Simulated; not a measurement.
Cr+, 23 electrons, occupied as [Ne] 3s1 3p6 3d5 4p1 (not the ground configuration).

All-electron calculation, scalar-relativistic Kohn-Sham, PBE, spin-polarised, spherical densities, point nucleus; open shells are filled with parallel spins first. Program: a radial shooting solver on a logarithmic mesh with Libxc functionals.

Energy parts (eV):
total: -28511.203
kinetic: 28800.634
electron-nucleus: -67745.665
Hartree: 11751.906
exchange-correlation: -1318.078

Orbitals (lengths in bohr, moments of r in powers of bohr):
orbital  occ.  eigenvalue (eV)       <r^4>
1s up       1        -5898.207  0.00007587
1s down     1        -5897.695  0.00007587
2s up       1        -683.0083     0.01813
2s down     1        -680.5598     0.01792
2p up       3        -576.5385     0.01420
2p down     3        -574.5329     0.01398
3s up       1         -90.6086       1.364
3s down     0         -83.4794       1.424
3p up       3         -61.7981       1.947
3p down     3         -54.9140       2.101
3d up       5         -17.7989       8.416
3d down     0         -11.7778       12.92
4s up       0         -12.9738       126.1
4p up       1          -8.2297       307.7
4d up       0          -3.2078        2586

The highest occupied level is 4p up at -8.230 eV. The configuration is held as typed, so some empty levels lie below it. Spin moment in Bohr magnetons: 7. The density falls to 0.001 e/bohr^3 at r = 4.24 bohr. Summed over all electrons, <r^2> = 31.08 bohr^2, which gives a Langevin (diamagnetic) susceptibility term of -24.6 x 10^-6 cm^3/mol.

Cost: the run behind this took 0.22 s of wall time on one thread (processor not recorded).
